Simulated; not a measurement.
Reaction (redistribution): `C=C([SiH3])C[SiH3]` + `B/C=C/CC` → `CC/C=C/[SiH3]` + `BC(=C)C[SiH3]`

Calculated with an electronic-structure code (gas phase, PBE0-D4/def2-TZVP geometries, no zero-point term in ΔE). CCSD(T)/CBS is the MP2 limit (def2-TZVPP, def2-QZVPP) plus CCSD(T) − MP2 in def2-TZVPP, frozen cores. Double bonds are as drawn, so ΔE can hold a change between cis and trans. Functionals use def2-TZVPP. B3LYP here is the variant with VWN-RPA as its local correlation; programs differ in this. One conformer a species, not always the lowest.

```tsv
level	ΔE (kcal/mol)
ωB97X-V	1.0
r2SCAN	1.2
B3LYP	0.9
MP2/CBS(def2)	1.0
```

Problem. What does CCSD(T)/CBS give? (Best estimate.)

Solution. The calculation gave: +0.7 kcal/mol. The listed levels differ from it by 0.3, 0.5, 0.2, 0.3 kcal/mol.

Largest T1 diagnostic among the species: 0.011.

CCSD(T)/CBS has its own doubt, a few kJ/mol and more with outer-core shells, so smaller differences from it don't rank the levels.

Wall-clock times of runs on species here: CCSD(T)/def2-TZVPP single point (4 runs), 51 s to 20 min each. They ran on 4 threads of various AMD EPYC, Arm Neoverse and Intel Xeon processors. Shared hosts; development build.
